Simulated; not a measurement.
`C/C=C/C(=O)OC` → `COC(=O)C1CC1`  (isomerisation)

Gas-phase electronic energies from the program, PBE0-D4/def2-TZVP geometries. CBS: MP2 limit from def2 TZ/QZ plus the TZ coupled-cluster correction, frozen cores. Functionals use def2-TZVPP. Each species was taken in one conformer, which may not be the lowest.

Q: Is it downhill or uphill in electronic energy at CCSD(T)/CBS, and by how much? (Estimate.)

A: the program gave: Uphill: ΔE = +8.0 kcal/mol.

Q: What do these levels give: PBE-D4, ωB97X-V, B2PLYP, PBE0, r2SCAN0, HF/def2-QZVPP? (Estimate.)

A: Computed: PBE-D4 7.2, ωB97X-V 4.6, B2PLYP 9.4, PBE0 5.5, r2SCAN0 5.5, HF/def2-QZVPP 10.8 kcal/mol.

Largest T1 diagnostic among the species: 0.014.

Leaving LDA and LC-ωPBE aside and taking each functional with its dispersion term where it has one, the values, not all of them listed here, spread over 8.2 kcal/mol, from PBE-QIDH to BLYP-D4. LDA lies −3.7 kcal/mol from PBE without D4. From r2SCAN to r2SCAN0 (25 % exact exchange), in def2-TZVPP and without D4, ΔE moves by −1.8 kcal/mol. At CCSD(T), def2-SVP lies −1.3 kcal/mol from the extrapolated value and def2-TZVPP −0.3 kcal/mol.

Wall-clock times of runs on species here (15 atoms): CCSD(T)/def2-SVP single point (2 runs), 1.7 to 4.8 s each; PBE0-D4/def2-TZVP vibrational analysis (2 runs), 4.3 to 4.7 min each. They ran on one NVIDIA H100 GPU, with 2 threads of AMD EPYC 7R13. The hosts and some GPUs were shared with other jobs. The program was a development build.
